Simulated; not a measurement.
Q: Bh, configuration [Rn] 5f14 6d5 7s2. Method: scalar-relativistic Kohn-Sham, SCAN, spin-unpolarised, spherical densities, finite nucleus; meta-GGA in the generalised Kohn-Sham scheme; Fermi nuclear charge, rms radius 5.97 fm (estimated from 0.836 A^(1/3) + 0.57 fm); computed with a radial shooting solver on a logarithmic mesh with Libxc functionals. Some entries of the table are withheld. Estimate them.

| orbital | occ. | eigenvalue (hartree) | <r^2> (bohr^2) | <1/r> (bohr^-1) |
|---|---|---|---|---|
| 1s | 2 | -6248.525 | (1) | 166.9 |
| 2s | 2 | -1245.573 | 0.002410 | 39.45 |
| 2p | 6 | -965.1297 | 0.002396 | 29.47 |
| 3s | 2 | -329.9604 | 0.01557 | 14.22 |
| 3p | 6 | -254.3911 | 0.01807 | 11.51 |
| 3d | 10 | -203.7674 | 0.01534 | 10.43 |
| 4s | 2 | -91.90775 | 0.06990 | 6.223 |
| 4p | 6 | -67.35824 | (2) | 5.198 |
| 4d | 10 | -47.98115 | 0.09301 | 4.664 |
| 4f | 14 | -29.35193 | 0.08554 | 4.311 |
| 5s | 2 | -22.54982 | 0.2766 | 2.912 |
| 5p | 6 | -14.54274 | 0.3631 | 2.431 |
| 5d | 10 | -7.64418 | 0.4750 | 2.067 |
| 6s | 2 | -3.54202 | (3) | 1.272 |
| 6p | 6 | -1.60256 | 2.034 | 0.9651 |
| 5f | 14 | -1.32827 | 0.8133 | 1.578 |
| 7s | 2 | -0.28451 | 9.139 | 0.4469 |
| 6d | 5 | -0.16987 | 5.706 | 0.5930 |

A: 
(1) 1s <r^2> (bohr^2): 0.0001649
(2) 4p <r^2> (bohr^2): 0.08611
(3) 6s <r^2> (bohr^2): 1.252

Timing: the calculation behind this took 0.13 s (wall time) on one thread (processor not recorded).
